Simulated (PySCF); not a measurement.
An unknown is described by computed data only.

Formula: C4H5BF2.

- Rotational structure: rotational constants A, B, C: 6.840, 1.349, 1.127 GHz [PBE0-D3(BJ)/def2-SVP]
- 13C NMR: chemical shifts (computed TMS as zero) by class: 168.9 (1 C), 144.6 (1 C), 136.2 (1 C), 121.3 (1 C) ppm [GIAO PBE0/pcSseg-1]
- Valence photoelectron: vertical ionisation energy: 9.41 eV [ΔSCF CAM-B3LYP/def2-SVPD]
- UV, first state: lowest singlet excitation: 5.24 eV (237 nm, f = 0.645) [TDDFT CAM-B3LYP/def2-SVPD]
- Dipole: 2.54 D [CAM-B3LYP/def2-SVPD]
- Triplet: lowest triplet excitation (Tamm–Dancoff): 2.86 eV [TDA CAM-B3LYP/def2-SVPD]

Gas-phase values; electronic properties from PySCF, density fitting. Levels stand in brackets. One conformer (not necessarily the lowest) at the PBE0-D3(BJ)/def2-SVP geometry, without solvent, vibrations or thermal averaging. NMR values are class means; diastereotopic atoms form classes of their own.

Question: What is the compound? Reason from the data.

Answer: Numbering: `[CH2:1]=[CH:2]/[CH:3]=[CH:4]\[B:5]([F:6])[F:7]`. 4 carbons fall into 4 classes; from least to most shielded: alkene CH carbon [C3] (168.9 ppm), alkene CH carbon [C2] (144.6 ppm), terminal =CH2 carbon [C1] (136.2 ppm), alkene CH carbon [C4] (121.3 ppm). S1 is mainly HOMO→LUMO (weight 0.97); the largest Löwdin shares of the orbital it empties are 0.25 on an alkene CH carbon, 0.25 on the terminal =CH2 carbon, 0.19 on an alkene CH carbon and 0.16 on an alkene CH carbon, of the orbital it fills 0.21 on an alkene CH carbon, 0.20 on an alkene CH carbon, 0.19 on the terminal =CH2 carbon and 0.13 on the three-coordinate boron. By its constants the optimised geometry is an asymmetric top. Structure: `C=C/C=C\B(F)F`. The assignments are read from this structure; whether some other isomer fits the data as well wasn't checked.

Conformer computed: `[CH2:1]=[CH:2]/[CH:3]=[CH:4]\[B:5]([F:6])[F:7]`: C1–C2–C3–C4 180°, C3–C4–B5–F6 0°.

Wall times with 12 atoms in the input: PBE0/pcSseg-1 NMR shielding, 9.7 s; PBE0-D3(BJ)/def2-SVP geometry optimisation, 36 s; TDDFT CAM-B3LYP/def2-SVPD, 44 s. They ran on one thread (processor not recorded). The times give a sense of scale, and aren't a controlled comparison.
